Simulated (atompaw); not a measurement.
# Building the PAW (atompaw) potential for Ga (Z = 31) (PBE, non-relativistic).

| Quantity | Value |
| --- | --- |
| Element | Ga |
| Generator | atompaw 4.2.0.5 |
| Type | PAW |
| Functional | PBE |
| Relativity | non-relativistic |
| Frozen core | [Ar] |
| Valence charge | 13 |
| Reference configuration | 3d10 4s2 4p1 |
| Partial waves | 4s (bound): rc 2.15 bohr; 4s channel at 3.9 Ry: rc 2.15 bohr; 4p (bound): rc 2.15 bohr; 4p channel at 1 Ry: rc 2.15 bohr; 3d (bound): rc 1.15 bohr; 3d channel at -0.85 Ry: rc 1.15 bohr; 4f channel at 0.15 Ry: rc 1.60 bohr |
| Local potential | troulliermartins scheme with l = 4 at 1 Ry, radius 1.45 bohr |
| Core correction | smooth core density matched at 2.15 bohr |
| Augmentation charge | besselshape compensation charge, radius 2.00 bohr; PAW radius 2.15 bohr; waves and projectors: custom rrkj gramschmidtortho |

All-electron outer shells of the reference configuration (PBE, non-relativistic, ld1.x):

```json
{"shell": "3p", "level (eV)": "-97.73", "outermost node (bohr)": "0.24", "outermost maximum (bohr)": "0.57"}
{"shell": "3d", "level (eV)": "-19.77", "outermost node (bohr)": "–", "outermost maximum (bohr)": "0.53"}
{"shell": "4s", "level (eV)": "-8.71", "outermost node (bohr)": "0.82", "outermost maximum (bohr)": "1.92"}
{"shell": "4p", "level (eV)": "-2.62", "outermost node (bohr)": "0.87", "outermost maximum (bohr)": "2.56"}
```

Problem. Does the generator finish with these settings?

Solution. No. atompaw 4.2.0.5 stopped with "atompaw: The overlap operator has at least one negative eigenvalue!": the overlap operator built from these waves and projectors is not positive definite.

Run time: the atompaw run behind this lasted 6.8 s of wall time on one thread (processor not recorded).
